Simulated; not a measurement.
Calculated with an electronic-structure code (gas phase, PBE0-D4/def2-TZVP geometries, no zero-point term in ΔE). CCSD(T)/CBS adds triple-zeta CCSD(T) − MP2 to the extrapolated MP2 energy (def2 sets, frozen cores). This one scheme is used for every species. DFT in def2-TZVPP. Each species was taken in one conformer, which may not be the lowest.

`[BH2][AlH][OH]` + `FC#CS` → `[OH][AlH][C]#CS` + `BF`  (formal exchange of groups at the Al–B bond)

`[BH2][AlH][OH]`:

```xyz
7

B    -1.224    0.912    0.144
Al    0.252   -0.611    0.075
O     1.787   -0.152   -0.503
H    -1.965    1.138   -0.771
H    -1.399    1.601    1.110
H     0.028   -2.127    0.518
H     2.520   -0.761   -0.573
```

`FC#CS`:

Cartesian coordinates in Å:
```
F 0.903 -0.951 2.094
C 0.457 -0.562 0.967
C 0.035 -0.182 -0.087
S -0.529 0.211 -1.623
H -0.866 1.485 -1.351
```

`[OH][AlH][C]#CS`:

Cartesian coordinates in Å:
```
O 0.706 2.139 1.393
Al 1.331 0.789 0.586
C 0.150 -0.430 -0.262
C -0.603 -1.218 -0.808
S -1.519 -2.375 -1.596
H -0.228 2.330 1.449
H 2.890 0.602 0.576
H -2.727 -1.836 -1.338
```

`BF`:

Cartesian coordinates in Å:
```
B 0.036 0.033 0.010
F -0.921 -0.830 -0.259
H 1.117 -0.401 0.288
H -0.232 1.199 -0.039
```

CCSD(T)/CBS gives -96.0 kcal/mol.

(1) Another level gave -88.9 kcal/mol. Which?
A. ωB97M-V/def2-TZVPP
B. r2SCANh-D4/def2-TZVPP
C. PBE/def2-TZVPP
D. MP2/def2-TZVPP

Largest T1 diagnostic among the species: 0.014.

Answers

(1) C. PBE -88.9, MP2/def2-TZVPP -99.8, r2SCANh-D4 -95.0, ωB97M-V -93.9 kcal/mol.

Leaving LDA and LC-ωPBE aside and taking each functional with its dispersion term where it has one, the values, not all of them listed here, spread over 7.0 kcal/mol, from B2PLYP to PBE-D4. LDA lies +0.9 kcal/mol from PBE without D4. From BLYP to BHLYP (50 % exact exchange), in def2-TZVPP and without D4, ΔE moves by −2.7 kcal/mol. At CCSD(T), def2-SVP lies +2.7 kcal/mol from the extrapolated value and def2-TZVPP +0.4 kcal/mol.

CCSD(T)/CBS has its own doubt, a few kJ/mol and more with outer-core shells, so smaller differences from it don't rank the levels.

Wall times of runs on species here (4 to 8 atoms): CCSD(T)/def2-SVP single point (4 runs), 0.2 to 3.9 s each; PBE0-D4/def2-TZVPP single point (4 runs), 0.3 to 3.9 s each; r2SCANh-D4/def2-TZVPP single point (4 runs), 0.65 to 6.5 s each; B97M-V/def2-TZVPP single point (4 runs), 1.1 to 12 s each; PBE0-D4/def2-TZVP relaxation (4 runs), 1.9 to 36 s each; PBE0-D4/def2-TZVP vibrational analysis (4 runs), 2.1 s to 2.7 min each. They ran on 2 threads of Arm Neoverse V1 or Arm Neoverse V2 (where recorded). Some hosts were shared, and the program was a development build.
